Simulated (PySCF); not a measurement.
Predicted microwave data (PBE0-D3(BJ)/def2-SVP geometry optimisation, gas phase in PySCF) for one isomer of C7H11NO:

* Rotational constants: A = 2824, B = 985.0, C = 785.7 MHz
* Dipole components: |μa| = 1.45 D, |μb| = 3.12 D, |μc| = 0.67 D
* Inertial defect: -48.85 u·Å²
* κ: -0.80

Question: Which structure is it? (One computed conformer of each.)
A. `[CH:1]#[C:2][C:3](=[O:4])[NH:5][CH2:6][CH2:7][CH2:8][CH3:9]` with C2–C3–N5–C6 178°, C3–N5–C6–C7 -109°, N5–C6–C7–C8 60°, C6–C7–C8–C9 61°
B. `[CH2:1]=[C:2]=[CH:3][CH2:4][C:5](=[O:6])[N:7]([CH3:8])[CH3:9]` with C2–C3–C4–C5 -124°, C3–C4–C5–O6 -101°, C4–C5–N7–C8 -179°
C. `[CH2:1]=[C:2]=[CH:3][C:4](=[O:5])[NH:6][CH2:7][CH2:8][CH3:9]` with C2–C3–C4–O5 -179°, C3–C4–N6–C7 -178°, C4–N6–C7–C8 107°, N6–C7–C8–C9 -60°
D. `[CH2:1]=[C:2]1[CH2:3][CH2:4][C@@H:5]([NH:6][CH:7]=[O:8])[CH2:9]1` with C4–C5–N6–C7 -95°, C5–N6–C7–O8 -1°, C1–C2–C3–C4 170°, C2–C3–C4–C5 -20°, C3–C4–C5–N6 -79°, C4–C5–C9–C2 -41°
E. `[CH2:1]=[CH:2][C:3](=[CH2:4])[C:5](=[O:6])[N:7]([CH3:8])[CH3:9]` with C1–C2–C3–C4 -178°, C2–C3–C5–O6 -105°, C3–C5–N7–C8 7°

Answer: B. It is C=C=CCC(=O)N(C)C, an asymmetric top, point group C1. The candidates at the same level (rigid rotor, commonest isotopes):

```csv
SMILES,A (MHz),B (MHz),C (MHz),μa (D),μb (D),μc (D),Δ (u·Å²),point group,rotor
C=CC(=C)C(=O)N(C)C,2163,1343,1160,0.19,2.64,2.39,-174.34,C1,asymmetric top
C=C=CCC(=O)N(C)C,2824,985.0,785.7,1.45,3.12,0.67,-48.85,C1,asymmetric top
C=C=CC(=O)NCCC,2493,919.3,795.9,1.08,3.72,0.71,-117.52,C1,asymmetric top
C#CC(=O)NCCCC,2825,902.8,836.7,0.01,3.12,1.96,-134.70,C1,near-prolate asymmetric top
C=C1CC[C@@H](NC=O)C1,3574,994.8,917.5,3.18,0.92,0.90,-98.63,C1,near-prolate asymmetric top
```

`C=C=CC(=O)NCCC` has A 12 % too low; `C=C1CC[C@@H](NC=O)C1` has A 27 % too high; `C#CC(=O)NCCCC` has B 8 % too low; `C=CC(=C)C(=O)N(C)C` has C 48 % too high. No structure here is proved a minimum.

Run times: 5 timed runs behind this (PBE0-D3(BJ)/def2-SVP geometry optimisation; inputs of 20 atoms) took 2.6 to 6 min of wall time each (median 4.1 min), on one thread of Arm Neoverse N1 or Arm Neoverse V1 (where recorded). Some hosts were shared with other jobs.
